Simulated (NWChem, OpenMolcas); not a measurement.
## OpenMolcas → NWChem

This OpenMolcas 26.06 job computes CH2BCl2F (SMILES FB(Cl)CCl):

input.xyz:
```
7

F      1.449400    -0.768200     1.018700
B      0.354900    -0.746900     0.290100
Cl    -0.248500    -2.263700    -0.333500
C     -0.356700     0.616100    -0.021200
Cl     0.484700     1.203800    -1.493400
H     -0.209600     1.364300     0.756900
H     -1.413000     0.526600    -0.263300
```

calc.inp:
```
>>> EXPORT MOLCAS_PRINT=2
&GATEWAY
BasLib
$CurrDir
Coord
input.xyz
Basis
STO-3G
Group
NoSym
&SEWARD
&SCF
Thresholds
1e-10 1e-07 1e-07 1e-05
PrOrbitals
1 1
&ALASKA
```

```bash
$ export MOLCAS_MEM=1860
$ pymolcas calc.inp > calc.log
```

(Basis files named in the input come from the Basis Set Exchange and aren't shown.)

The coordinates come from a PBE0-D4/def2-TZVP relaxation. This is one conformer, not always the lowest.

The shape isn't stationary at this level (largest force 2.7 eV/Å).

It gives a total energy of -1070.253561 Eh.

**Question.** Translate the job to NWChem 7.3.0 as an input file of the program's own.

**Answer.** One way, which was run:

calc.xyz:
```
7

F      1.449400    -0.768200     1.018700
B      0.354900    -0.746900     0.290100
Cl    -0.248500    -2.263700    -0.333500
C     -0.356700     0.616100    -0.021200
Cl     0.484700     1.203800    -1.493400
H     -0.209600     1.364300     0.756900
H     -1.413000     0.526600    -0.263300
```

calc.nw:
```
start calc
memory stack 880 mb heap 220 mb global 1100 mb
geometry noautosym nocenter noautoz
  load calc.xyz
end
basis spherical bse
  * library STO-3G
end
scf
  thresh 1e-08
  maxiter 80
  noprint "final vectors analysis"
end
task scf gradient
```

```bash
$ nwchem calc.nw > calc.out
```

Its energy is -1070.253561 Eh, the same as the first but for the last digit, at most.

Wall time with 7 atoms in the input: NWChem, 3.3 s on one thread of Intel Xeon Platinum 8488C (Sapphire Rapids). Time covers all that its run computed. The hosts were shared with other jobs.
